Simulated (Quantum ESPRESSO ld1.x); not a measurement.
Th+, configuration [Rn] 6d1 7s2.

All-electron calculation, Dirac Kohn-Sham, revPBE, spin-unpolarised, spherical densities, point nucleus; open shells fill j = l - 1/2 first. Program: ld1.x of Quantum ESPRESSO 7.5.

Energy parts (eV):
| part | energy |
|---|---|
| total | -722103 |
| kinetic | 875954 |
| electron-nucleus | -1855083 |
| Hartree | 269538 |
| exchange-correlation | -12512 |

Orbitals (lengths in bohr, moments of r in powers of bohr; r(90%) holds 90 % of the orbital's charge):
[
 {"orbital": "1s1/2", "occ.": "2", "eigenvalue (eV)": "-109827", "<r^2>": "0.0002780", "r(90%)": "0.0260"},
 {"orbital": "2s1/2", "occ.": "2", "eigenvalue (eV)": "-20348.3", "<r^2>": "0.004113", "r(90%)": "0.0923"},
 {"orbital": "2p1/2", "occ.": "2", "eigenvalue (eV)": "-19601.5", "<r^2>": "0.002849", "r(90%)": "0.0801"},
 {"orbital": "2p3/2", "occ.": "4", "eigenvalue (eV)": "-16166.8", "<r^2>": "0.004017", "r(90%)": "0.0933"},
 {"orbital": "3s1/2", "occ.": "2", "eigenvalue (eV)": "-5104.07", "<r^2>": "0.02660", "r(90%)": "0.224"},
 {"orbital": "3p1/2", "occ.": "2", "eigenvalue (eV)": "-4766.20", "<r^2>": "0.02397", "r(90%)": "0.216"},
 {"orbital": "3p3/2", "occ.": "4", "eigenvalue (eV)": "-3979.45", "<r^2>": "0.03013", "r(90%)": "0.241"},
 {"orbital": "3d3/2", "occ.": "4", "eigenvalue (eV)": "-3442.61", "<r^2>": "0.02268", "r(90%)": "0.216"},
 {"orbital": "3d5/2", "occ.": "6", "eigenvalue (eV)": "-3281.28", "<r^2>": "0.02432", "r(90%)": "0.223"},
 {"orbital": "4s1/2", "occ.": "2", "eigenvalue (eV)": "-1288.54", "<r^2>": "0.1241", "r(90%)": "0.475"},
 {"orbital": "4p1/2", "occ.": "2", "eigenvalue (eV)": "-1137.61", "<r^2>": "0.1243", "r(90%)": "0.479"},
 {"orbital": "4p3/2", "occ.": "4", "eigenvalue (eV)": "-934.868", "<r^2>": "0.1525", "r(90%)": "0.529"},
 {"orbital": "4d3/2", "occ.": "4", "eigenvalue (eV)": "-693.931", "<r^2>": "0.1530", "r(90%)": "0.540"},
 {"orbital": "4d5/2", "occ.": "6", "eigenvalue (eV)": "-656.455", "<r^2>": "0.1621", "r(90%)": "0.556"},
 {"orbital": "4f5/2", "occ.": "6", "eigenvalue (eV)": "-340.477", "<r^2>": "0.1589", "r(90%)": "0.572"},
 {"orbital": "4f7/2", "occ.": "8", "eigenvalue (eV)": "-330.923", "<r^2>": "0.1635", "r(90%)": "0.580"},
 {"orbital": "5s1/2", "occ.": "2", "eigenvalue (eV)": "-289.251", "<r^2>": "0.5447", "r(90%)": "0.986"},
 {"orbital": "5p1/2", "occ.": "2", "eigenvalue (eV)": "-231.903", "<r^2>": "0.5965", "r(90%)": "1.04"},
 {"orbital": "5p3/2", "occ.": "4", "eigenvalue (eV)": "-185.498", "<r^2>": "0.7322", "r(90%)": "1.15"},
 {"orbital": "5d3/2", "occ.": "4", "eigenvalue (eV)": "-101.807", "<r^2>": "0.9479", "r(90%)": "1.33"},
 {"orbital": "5d5/2", "occ.": "6", "eigenvalue (eV)": "-94.9777", "<r^2>": "1.007", "r(90%)": "1.37"},
 {"orbital": "6s1/2", "occ.": "2", "eigenvalue (eV)": "-52.8818", "<r^2>": "2.627", "r(90%)": "2.17"},
 {"orbital": "6p1/2", "occ.": "2", "eigenvalue (eV)": "-36.3183", "<r^2>": "3.286", "r(90%)": "2.45"},
 {"orbital": "6p3/2", "occ.": "4", "eigenvalue (eV)": "-28.3874", "<r^2>": "4.173", "r(90%)": "2.77"},
 {"orbital": "7s1/2", "occ.": "2", "eigenvalue (eV)": "-9.9779", "<r^2>": "15.51", "r(90%)": "5.32"},
 {"orbital": "6d3/2", "occ.": "1", "eigenvalue (eV)": "-9.7625", "<r^2>": "8.988", "r(90%)": "4.20"},
 {"orbital": "6d5/2", "occ.": "0", "eigenvalue (eV)": "-9.1335", "<r^2>": "9.749", "r(90%)": "4.37"}
]

The highest occupied level is 6d3/2 at -9.762 eV. For comparison, the ionisation energy in NIST's Atomic Spectra Database is 12.1 eV (measured). In exact Kohn-Sham theory the highest level is minus the ionisation energy, but local and semilocal functionals leave it too shallow, through self-interaction and a potential that decays too fast; potentials with the right tail come closer. The density falls to 0.001 e/bohr^3 at r = 5.09 bohr.

Beside tabulated values, note that spin-unpolarised runs miss the spin-polarisation part of the exchange energy of open shells.

Time and hardware: the calculation behind this took 3 s of wall time on one thread (processor not recorded).
